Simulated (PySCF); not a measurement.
Geometry (Å), X unknown:
| atom | x | y | z |
| --- | --- | --- | --- |
| X1 | 0.00 | 0.00 | 0.00 |
| C2 | 0.00 | -0.01 | 1.91 |
| O3 | 0.00 | -0.01 | 3.09 |
| C4 | 1.81 | 0.00 | -0.64 |
| O5 | 2.91 | -0.01 | -1.03 |
| C6 | -0.90 | 1.57 | -0.62 |
| O7 | -1.45 | 2.53 | -1.00 |
| C8 | -0.90 | -1.56 | -0.65 |
| O9 | -1.46 | -2.51 | -1.05 |

Total charge -1, multiplicity 1, GFN2-xTB geometry.

GIAO shieldings of the other atoms, PBE0, x2c-TZVPall-2c with free s on X and pcSseg-1 elsewhere, two-component X2C with screened spin–orbit coupling, IEF-PCM dichloromethane (PySCF).

| atoms | spin-free (ppm) | with spin–orbit (ppm) |
| --- | --- | --- |
| O3/O5/O7/O9 | -87.8 | -87.7 |
| C2/C4/C6/C8 | -46.0 | -14.8 |

The difference holds spin–orbit coupling.

What is X, and roughly what is its own shielding with spin–orbit coupling?

## Answers

X is iridium (Ir); σ = 8054 ppm at X1. The compound is `[O+]#[C-]->[Ir-](<-[C-]#[O+])(<-[C-]#[O+])<-[C-]#[O+]`, [C4IrO4]-.

Of two timed runs behind this (inputs of 9 atoms), the shorter needed 1.9 min of wall time and the longer 7.7 min, on one thread of Intel Xeon Platinum 8375C. The hosts were shared with other jobs, which can slow a run.
